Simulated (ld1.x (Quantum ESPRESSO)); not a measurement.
**Pseudopotential generation for Rn: TM semilocal, PBE, scalar-relativistic.**

ld1.x (Quantum ESPRESSO) 7.5 input, shortened:

```
&input
   title='Rn', zed=86., rel=1, dft='PBE', iswitch=3,
   config='[Rn] 5f-2'
 /
 &inputp
   pseudotype=1, tm=.true., lloc=3,
   nlcc=.true., new_core_ps=.true., rcore=0.70
 /
4
6S  1  0   2.00   0.00  1.50  1.50  0.0
6P  2  1   6.00   0.00  2.05  2.05  0.0
5D  3  2  10.00   0.00  1.75  1.75  0.0
5F  4  3  -2.00   0.10  2.20  2.20  0.0
 &test
   configts(1)='5d10 6s2 6p6'
 /
```

All-electron outer shells of the reference configuration (PBE, scalar-relativistic, ld1.x):

```csv
shell,level (eV),outermost node (bohr),outermost maximum (bohr)
5s,-201.65,0.42,0.72
5p,-127.78,0.45,0.81
5d,-46.27,0.48,0.94
6s,-21.88,0.90,1.64
6p,-7.71,1.04,2.06
```

(1) Estimate the cutoffs (Ry, on a coarse ladder) from which the occupation-weighted sum of valence levels, in a spherical-Bessel basis at the reference potential, stays within 10 and 1 mRy of its value at 400 Ry.

(2) Tests: 5d10 6s2 6p5; 5d10 6s2 6p4; 5d10 6s2 6p3; 5d9 6s2 6p6; 5d10 6s2 6p5.5; 5d10 6s1 6p6; 5d10 6s2 6p2. Which has the largest error in its energy relative to the reference configuration, and how large is it?

## Answers

(1) 70 Ry and 120 Ry.

(2) 5d9 6s2 6p6, with -173 meV (all-electron minus pseudo) on +53.26 eV.

The calculation behind this took 1.8 s of wall time on one thread (processor not recorded).
